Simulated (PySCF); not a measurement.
From results back to the method.

Compound: Ge2H8Si.
SMILES: `[SiH3][GeH2][GeH3]`

The closed-shell ground state was solved 7 times with PySCF (density fitting, gas phase), always with PBE0, in these basis sets: STO-3G, aug-cc-pVDZ, cc-pVDZ, def2-SVP, def2-SVPD, def2-TZVP and pcSseg-0. Geometry: PBE0-D3(BJ)/def2-SVP; no solvent, vibrations or thermal averaging. The calculation is non-relativistic and has no spin–orbit coupling, an omission that weighs most on germanium.

```json
{"row": "P", "total energy (Eh)": "-4447.5835", "HOMO (eV)": "-7.84", "LUMO (eV)": "0.06", "dipole (D)": "0.06"}
{"row": "Q", "total energy (Eh)": "-4447.0396", "HOMO (eV)": "-7.88", "LUMO (eV)": "-0.22", "dipole (D)": "0.07"}
{"row": "R", "total energy (Eh)": "-4447.5863", "HOMO (eV)": "-7.86", "LUMO (eV)": "-0.36", "dipole (D)": "0.07"}
{"row": "S", "total energy (Eh)": "-4396.5452", "HOMO (eV)": "-4.95", "LUMO (eV)": "5.60", "dipole (D)": "0.18"}
{"row": "T", "total energy (Eh)": "-4447.0352", "HOMO (eV)": "-7.89", "LUMO (eV)": "0.10", "dipole (D)": "0.06"}
{"row": "U", "total energy (Eh)": "-4447.6608", "HOMO (eV)": "-7.87", "LUMO (eV)": "-0.10", "dipole (D)": "0.07"}
{"row": "V", "total energy (Eh)": "-4442.4959", "HOMO (eV)": "-8.40", "LUMO (eV)": "0.00", "dipole (D)": "0.04"}
```

Which basis belongs to which row?

P = cc-pVDZ, Q = def2-SVPD, R = aug-cc-pVDZ, S = STO-3G, T = def2-SVP, U = def2-TZVP, V = pcSseg-0. From the lowest total energy up: def2-TZVP (181 functions) 0 eV; aug-cc-pVDZ (171 functions) +2.03 eV; cc-pVDZ (112 functions) +2.10 eV; def2-SVPD (164 functions) +16.90 eV; def2-SVP (122 functions) +17.02 eV; pcSseg-0 (79 functions) +140.54 eV; STO-3G (53 functions) +1390.93 eV.

Wall times with 11 atoms in the input: PBE0/STO-3G NMR shielding, 3.7 s; PBE0/pcSseg-0 NMR shielding, 9.3 s; PBE0/cc-pVDZ NMR shielding, 18 s; TDDFT PBE0/def2-SVP, 25 s; TDDFT PBE0/aug-cc-pVDZ, 43 s; TDDFT PBE0/def2-TZVP, 45 s; TDDFT PBE0/def2-SVPD, 94 s. They ran on one thread of Arm Neoverse N1 or Arm Neoverse V2. This isn't a like-for-like benchmark. The hosts were shared with other jobs.
